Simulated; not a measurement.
Reaction (formal exchange of groups at the Si–O bond): `[NH2][Sc]([O][SiH3])[O][SiH3]` + `C[CH2][GeH3]` → `C[CH2][GeH2][SiH3]` + `[NH2][Sc]([OH])[O][SiH3]`

Gas-phase electronic energies from the program, PBE0-D4/def2-TZVP geometries. CCSD(T)/CBS is the MP2 limit (def2-TZVPP, def2-QZVPP) plus CCSD(T) − MP2 in def2-TZVPP, frozen cores. DFT in def2-TZVPP. B3LYP here is the variant with VWN-RPA as its local correlation; programs differ in this. For Ge, Sc outer-core shells are correlated without core-valence functions, which leaves a few kJ/mol of doubt a bond. Scalar relativity is left out up to krypton. One conformer a species, not always the lowest.

`[NH2][Sc]([O][SiH3])[O][SiH3]`:

```xyz
14

N    -0.889   -0.027   -2.560
Sc   -0.241   -0.008   -0.695
O     1.466   -0.759   -0.338
Si    2.909   -1.385    0.077
O    -1.365    0.761    0.628
Si   -2.244    1.405    1.836
H    -1.775    0.336   -2.889
H    -0.399   -0.402   -3.362
H     3.237   -1.069    1.496
H     2.899   -2.866   -0.081
H     3.988   -0.829   -0.786
H    -3.697    1.162    1.614
H    -1.867    0.804    3.146
H    -2.023    2.876    1.914
```

`C[CH2][GeH3]`:

```xyz
11

C     0.673   -1.276   -0.034
C     0.365    0.051    0.645
Ge   -0.871    1.171   -0.386
H     1.131   -1.128   -1.015
H     1.363   -1.879    0.563
H    -0.233   -1.869   -0.184
H     1.280    0.628    0.804
H    -0.078   -0.110    1.631
H    -2.207    0.431   -0.593
H    -0.272    1.481   -1.771
H    -1.151    2.500    0.339
```

`C[CH2][GeH2][SiH3]`:

Z-matrix (Å, degrees):
```
C
C 1 1.521
H 1 1.093 2 111.5
H 1 1.093 2 111.7 3 -120.0
H 1 1.094 2 111.4 3 120.0
Ge 2 1.967 1 113.1 3 59.3
H 2 1.093 1 110.9 3 -179.6
H 2 1.093 1 110.8 3 -61.4
Si 6 2.383 2 111.3 1 61.7
H 6 1.543 2 110.0 1 -176.9
H 6 1.544 2 109.1 1 -59.1
H 9 1.489 6 110.0 2 59.8
H 9 1.488 6 110.7 2 -59.6
H 9 1.487 6 111.1 2 179.9
```

`[NH2][Sc]([OH])[O][SiH3]`:

```xyz
11

N    -1.022   -2.282   -0.372
Sc   -0.953   -0.304   -0.424
O    -2.442    0.575   -1.133
O     0.620    0.532    0.255
Si    1.924    1.318    0.820
H    -0.300   -2.897   -0.020
H    -1.786   -2.863   -0.693
H    -3.091    1.195   -1.450
H     1.861    1.445    2.304
H     2.014    2.690    0.243
H     3.175    0.589    0.470
```

```json
{"level": "r2SCAN-D4", "ΔE (eV)": "0.93"}
{"level": "PBE0-D4", "ΔE (eV)": "0.83"}
{"level": "B3LYP-D4", "ΔE (eV)": "0.97"}
{"level": "ωB97M-V", "ΔE (eV)": "0.97"}
{"level": "B2PLYP", "ΔE (eV)": "1.03"}
{"level": "PBE", "ΔE (eV)": "0.77"}
{"level": "B3LYP", "ΔE (eV)": "1.00"}
{"level": "HF/def2-QZVPP", "ΔE (eV)": "1.32"}
```

**Question.** What does CCSD(T)/CBS give? (Estimate.)

**Answer.** The program gave: +0.99 eV. The listed levels differ from it by -0.06, -0.16, -0.02, -0.02, 0.04, -0.22, 0.01, 0.33 eV.

Largest T1 diagnostic among the species: 0.015.

From PBE to PBE0 (25 % exact exchange), in def2-TZVPP and without D4, ΔE moves by +0.08 eV. In def2-TZVPP, CCSD(T) changes the Hartree–Fock value by −0.30 eV (the triples alone add −0.03 eV) and MP2 changes it by −0.27 eV. The D4 term adds −0.04 eV with B3LYP and −0.02 eV with PBE0; it sums over pairs of atoms, weighted by their polarisabilities, and B3LYP, whose exchange is more repulsive, gets the larger term.

CCSD(T)/CBS has its own doubt, a few kJ/mol and more with outer-core shells, so smaller differences from it don't rank the levels.

Wall-clock times of runs on species here (11 to 14 atoms): PBE0-D4/def2-TZVPP single point (4 runs), 1.8 to 6.5 s each on 2 to 4 threads, plus one NVIDIA H100 GPU for 3 of the runs; r2SCAN-D4/def2-TZVPP single point (4 runs), 2.6 to 12 s each on 2 to 4 threads, plus one NVIDIA H100 GPU for 3 of the runs; wB97M-V/def2-TZVPP single point (4 runs), 4.6 to 13 s each on 2 to 4 threads, plus one NVIDIA H100 GPU for 3 of the runs; MP2/def2-QZVPP single point (3 runs), 4.1 to 10 s each on one NVIDIA H100 GPU, with 2 threads; CCSD(T)/def2-QZVPP single point, 23 s on one NVIDIA H100 GPU, with 2 threads; PBE0-D4/def2-TZVP vibrational analysis (3 runs), 63 s to 2.5 min each on 2 to 4 threads, plus one NVIDIA H100 GPU for 2 of the runs. They ran on AMD EPYC 7R13 or Arm Neoverse V2. The hosts and some GPUs were shared with other jobs. The program was a development build.
